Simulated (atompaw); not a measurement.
## PBEsol PAW (atompaw) dataset for actinium (Ac), scalar-relativistic all-electron reference.

- Element: actinium (Ac)
- Generator: atompaw 4.2.0.5
- Type: PAW
- Functional: PBEsol
- Relativity: scalar-relativistic
- Frozen core: [Xe] 4f14 5d10
- Valence charge: 11
- Reference configuration: 5f0 6s2 6p6 6d1 7s0 7p0 (charge +2)
- Partial waves: 6s (bound): rc 2.00 bohr; 7s (bound, empty): rc 2.50 bohr; 6p (bound): rc 3.00 bohr; 7p (bound, empty): rc 3.00 bohr; 6d (bound): rc 3.00 bohr; 6d channel at -0.25 Ry: rc 3.00 bohr; 5f (bound, empty): rc 3.00 bohr; 5f channel at 2.25 Ry: rc 3.00 bohr
- Local potential: troulliermartins scheme with l = 4 at -0.5 Ry, radius 2.90 bohr
- Core correction: smooth core density matched at 2.00 bohr
- Augmentation charge: besselshape compensation charge, radius 2.45 bohr; PAW radius 3.00 bohr; waves and projectors: modrrkj vanderbiltortho

All-electron outer shells of the reference configuration (PBEsol, scalar-relativistic, ld1.x):

```tsv
shell	level (eV)	outermost node (bohr)	outermost maximum (bohr)
5p	-187.68	0.43	0.75
5d	-92.69	0.45	0.86
6s	-53.15	0.83	1.45
6p	-32.52	0.95	1.75
7s	-13.83	1.88	3.40
6d	-13.33	1.17	2.49
5f	-12.16	0.47	1.25
7p	-9.49	2.31	4.37
```

What the tests gave:

```
Cutoffs needed                                           : 12 Ry and 15 Ry (the cutoffs (Ry, on a coarse ladder) from which the occupation-weighted sum of valence levels, in a spherical-Bessel basis at the reference potential, stays within 10 and 1 mRy of its value at 400 Ry)
Ghost test                                               : ghost state, extra bound levels that the all-electron valence spectrum of the same l lacks: p at -80.0 eV; a true bound ghost makes a file unfit for plane-wave use (spherical-Bessel basis up to 400 Ry, 20 bohr box)
Lowest eigenvalue of the overlap operator                : 0.01 (d channel)
Overlap eigenvalues printed by atompaw (projector basis) : 0.00326, 0.198, 0.21, 1.94, 1.96, 23.1, 26.8, 4.96e+05
Share of each valence orbital outside the PAW sphere     : 6s 1 %, 7s 75 %, 6p 7 %, 7p 90 %, 6d 42 %, 5f 10 %
```

Generation and tests took about 7.5 s on one core of a shared server CPU.
